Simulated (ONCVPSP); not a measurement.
Pseudopotentials across the periodic table

Generated with ld1.x 7.5 (TM, RRKJ, ultrasoft, PAW), atompaw 4.2 or ONCVPSP 4.0.1. The cutoff is in Ry: for ld1.x and atompaw files where the sum of valence levels is converged to 10 mRy in a Bessel basis, for ONCV files where the hardest occupied wave has 1 mHa per electron of residual kinetic energy. The error is the largest all-electron minus pseudo excitation energy over each file’s own four to seven test configurations (ionisations up to +4, promotions, holes and added fractions of an electron), all of which were solved. The labels leave out finer settings (local radius, basis sizes, second energies), which also bear on the numbers. Spin-polarised tests are not counted. The rows are a selection from randomly drawn settings: files with unsolved tests, undetermined cutoffs or missed reference levels are left out.

A true bound ghost makes a file unfit for plane-wave use even where its test errors are small: the radial tests pick states by their node count and pass the ghost by.

| element | potential | cutoff (Ry) | largest error (meV) | bound ghosts |
| --- | --- | --- | --- | --- |
| P | ONCV, PBE, scalar-relativistic, rc 0.95/0.75 (sp), local smoothed, core correction no, reference 2s2 2p6 3s2 3p1, qcut 13.4/18.2, projectors 2/2 | 269 | +3.5 | none |
| Ga | ONCV, PBE, scalar-relativistic, rc 1.35/2.75/0.85 (spd), local smoothed, core correction yes, reference 3d10 4s1 4p2, qcut 5.4/2.4/17.1, projectors 2/2/1 | 259 | -95 | s |
| Nb | ONCV, PBE, scalar-relativistic, rc 1.90/1.70/1.70 (spd), local d, core correction yes, reference 4s2 4p6 4d4 5s0.5, qcut 6.6/8.5/6.5, projectors 2/3/0 | 40 | -1.0 | none |
| Te | ONCV, PBE, scalar-relativistic, rc 1.65/2.10 (sp), local smoothed, core correction yes, reference 5s2 5p3, qcut 4.3/4.6, projectors 2/3 | 90 | -266 | s |
| Os | ONCV, PBE, fully relativistic, rc 1.65/1.95/2.50 (spd), local smoothed, core correction yes, reference 5s2 5p6 5d6 6s1, qcut 8.4/6.5/6.3, projectors 2/2/3 | 47 | -2.8 | d5/2 |
| Pt | ONCV, Wu-Cohen, scalar-relativistic, rc 1.15/1.60/1.85 (spd), local smoothed, core correction no, reference 5s2 5p6 5d9 6p1, qcut 4.4/7.5/6.8, projectors 2/2/2 | 271 | -4.6 | s |
| Bk | ONCV, PBEsol, scalar-relativistic, rc 2.15/2.05/1.10/1.65 (spdf), local smoothed, core correction yes, reference 5d10 5f8 6s2 6p6 6d1 7s2, qcut 6.2/7.5/15.9/9.9, projectors 2/2/2/2 | 105 | -26 | s, p, f |
| Es | ONCV, PBE, scalar-relativistic, rc 2.50/2.55/2.35/1.45 (spdf), local smoothed, core correction yes, reference 5f11 6s2 6p6 7s2, qcut 4.7/4.9/3.5/12.8, projectors 2/2/2/2 | 121 | +31 | none |

Task: Fill in the row for Co: ONCV, PBE, scalar-relativistic, rc 1.05/1.30/1.20 (spd), local smoothed, core correction no, reference 3s2 3p6 3d7 4s1, qcut 15.2/11.2/13.6, projectors 2/2/2.

Result: cutoff 139 Ry, largest error +86 meV, bound ghosts: none.

Task: Fill in the row for At: ONCV, PBEsol, scalar-relativistic, rc 1.85/2.05 (sp), local s, core correction yes, reference 6s2 6p4, qcut 2.9/3.2, projectors 0/2.

Result: cutoff 38 Ry, largest error -91 meV, bound ghosts: none.

Time and hardware: 10 timed runs behind this needed 1.9 to 9.3 s of wall time each (median 4.7 s), on one thread (processor not recorded).
